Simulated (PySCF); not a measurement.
The numbers below are computed, except where a source is named.
## C2H10GeNSi

The system: C2H10GeNSi, a small molecule (built as: Si site whose three back bonds go to CH3, GeH3, NH2; end group CH2); neutral, doublet. The structure, one conformer, was relaxed in the gas phase by PBE0-D3(BJ)/def2-SVP. No frequency run checks that it is a minimum.

SMILES: [CH2][Si](C)(N)[GeH3]

| atom | x (Å) | y (Å) | z (Å) |
| --- | --- | --- | --- |
| Si1 | -0.273 | -0.078 | 0.107 |
| C2 | -0.655 | 1.752 | -0.140 |
| Ge3 | 2.047 | -0.431 | -0.371 |
| N4 | -0.499 | -0.703 | 1.715 |
| C5 | -1.302 | -1.080 | -1.051 |
| H6 | -0.033 | 2.380 | 0.517 |
| H7 | -1.713 | 1.965 | 0.084 |
| H8 | -0.460 | 2.054 | -1.182 |
| H9 | 2.941 | 0.186 | 0.731 |
| H10 | 2.456 | 0.229 | -1.705 |
| H11 | 2.396 | -1.930 | -0.460 |
| H12 | 0.156 | -0.437 | 2.442 |
| H13 | -1.440 | -0.767 | 2.092 |
| H14 | -1.497 | -2.144 | -0.875 |
| H15 | -1.680 | -0.692 | -2.004 |

EPR values by unrestricted B3LYP, IGLO-III on C N Si, def2-TZVP-core on Ge, pcH-1 on H (-core: s and p functions uncontracted, three tight s functions added).

(1) Predict g and the largest hyperfine couplings. Where does the spin sit?

(2) How do the isotropic couplings move with BHandHLYP?

Results:

(1) g = 2.0015, 2.0028, 2.0033. The spin sits on C5 (102 %, bonded to 1 Si + 2 H) by Mulliken populations.
| atom | isotope | isotropic (MHz) | dipolar, principal values (MHz) |
| --- | --- | --- | --- |
| C5 | 13C | 71.6 | -71.7, -71.6, 143.4 |
| H15 | 1H | -55.7 | -34.9, -0.7, 35.6 |
| H14 | 1H | -55.0 | -34.8, -0.8, 35.6 |
| Si1 | 29Si | 46.2 | -2.9, 0.8, 2.1 |
| H9 | 1H | 35.8 | -1.1, -0.2, 1.3 |
| Ge3 | 73Ge | -29.4 | -5.2, 2.3, 2.9 |

(2) C5 71.6 to 92.4 MHz, H15 -55.7 to -65.2 MHz, H14 -55.0 to -64.5 MHz, Si1 46.2 to 56.7 MHz.

Hyperfine couplings lack scalar relativity, which matters from Cu on.

Of two timed runs behind this (inputs of 15 atoms), the shorter took 3.2 min of wall time and the longer 3.5 min, on one thread of Arm Neoverse V2. The hosts were shared with other jobs.
